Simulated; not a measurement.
Species: Pa XLIX. Configuration: [Kr] 4d7 (the NIST ground configuration).

Method: scalar-relativistic Kohn-Sham, PBE, spin-polarised, spherical densities, finite nucleus; open shells are filled with parallel spins first (spin-orbit coupling, left out, can overturn this in heavy ions); Fermi nuclear charge, rms radius 5.6995 fm; computed with a radial shooting solver on a logarithmic mesh with Libxc functionals.

Energy parts (hartree):
total: -25610.5849
kinetic: 30207.3745
electron-nucleus: -60881.3988
Hartree: 5430.2349
exchange-correlation: -366.7955

Orbitals (lengths in bohr, moments of r in powers of bohr; <r^-3> diverges for s and p1/2):
orbital  occ.  eigenvalue (hartree)  <r^-3>       <r^4>      <r^2>
1s up       1             -4234.150       -   2.077e-07  0.0002701
1s down     1             -4234.148       -   2.077e-07  0.0002701
2s up       1             -858.1783       -  0.00002856   0.004039
2s down     1             -858.0211       -  0.00002856   0.004039
2p up       3             -730.2846   45350  0.00002569   0.003589
2p down     3             -730.1501   45360  0.00002568   0.003588
3s up       1             -278.0891       -   0.0009703    0.02545
3s down     1             -278.0124       -   0.0009689    0.02543
3p up       3             -242.2698   11200    0.001129    0.02698
3p down     3             -242.1843   11210    0.001127    0.02696
3d up       5             -211.2329    1258   0.0008521    0.02229
3d down     5             -211.1013    1258   0.0008509    0.02228
4s up       1             -124.0865       -     0.01499     0.1037
4s down     1             -123.7278       -     0.01502     0.1038
4p up       3             -111.1709    3615     0.01864     0.1150
4p down     3             -110.8201    3609     0.01869     0.1151
4d up       5             -98.90714   397.1     0.01952     0.1156
4d down     2             -98.55435   396.8     0.01959     0.1158

The highest occupied level is 4d down at -2681.8 eV. Spin moment in Bohr magnetons: 3. The density falls to 0.001 e/bohr^3 at r = 0.89 bohr. For comparison, the ionisation energy in NIST's Atomic Spectra Database is 2696 eV (theoretical). In exact Kohn-Sham theory the highest level is minus the ionisation energy, but local and semilocal functionals leave it too shallow, through self-interaction and a potential that decays too fast; potentials with the right tail come closer.

Time and hardware: the calculation behind this took 0.2 s (wall time) on one thread (processor not recorded).
